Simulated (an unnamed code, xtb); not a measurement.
**C4H5ClOSi: which of two isomers lies lower**

We compare X, `[SiH3]c1ccoc1Cl`, a singlet, with Y, `[SiH3]c1coc(Cl)c1`, a singlet. Both are isolated molecules in the gas phase, relaxed with B3LYP-D3(BJ)/def2-SVP.

Question: Which of the two would you expect CCSD(T)/def2-SVP + ΔMP2/def2-TZVPP electronic energies to favour?

Answer: Too close to call at this level: CCSD(T)/def2-SVP + ΔMP2/def2-TZVPP gives E(Y) − E(X) = +0.29 kcal/mol.

The same difference at several levels:

| level | geometry | E(Y) − E(X) (kcal/mol) | departure from the last row (kcal/mol) | job, with rough time for the two |
| --- | --- | --- | --- | --- |
| GFN2-xTB | GFN2-xTB | +1.27 | +0.98 | optimisation |
| HF/STO-3G | GFN2-xTB | +0.47 | +0.19 | single point, 2.2 s |
| r2SCAN-D4/def2-SVP | GFN2-xTB | +1.42 | +1.13 | single point, 11 s |
| B3LYP-D3(BJ)/def2-SVP | B3LYP-D3(BJ)/def2-SVP | +0.86 | +0.57 | optimisation, 3.5 min |
| HF/def2-SVP | B3LYP-D3(BJ)/def2-SVP | +0.05 | −0.24 | part of the CCSD(T) run |
| MP2/def2-SVP | B3LYP-D3(BJ)/def2-SVP | +0.86 | +0.57 | part of the CCSD(T) run |
| CCSD(T)/def2-SVP | B3LYP-D3(BJ)/def2-SVP | +0.67 | +0.39 | single point |
| CCSD(T)/def2-SVP + ΔMP2/def2-TZVPP | B3LYP-D3(BJ)/def2-SVP | +0.29 |  | single point, 2.6 min |

As drawn, both hold the same kinds of bond in the same numbers.

The largest departure from CCSD(T)/def2-SVP + ΔMP2/def2-TZVPP is that of r2SCAN-D4/def2-SVP, 1.13 kcal/mol. The last row adds to CCSD(T) the change of the MP2 difference between the two basis sets, here −0.39 kcal/mol.

With thermal terms from frequencies at re-optimised GFN2-xTB minima (ideal gas, soft modes damped towards free rotors, one conformer each, 298.15 K, 1 atm): on the last row, ΔE + ΔZPE = +0.27, ΔH = +0.27, ΔG = +0.26 kcal/mol.

The correlated steps freeze 15 core orbitals. Run with the unnamed code, xtb 6.7.1; the last row on 2 threads of Intel(R) Xeon(R) Processor @ 2.50GHz (Skylake/Cascade Lake) on a shared host.
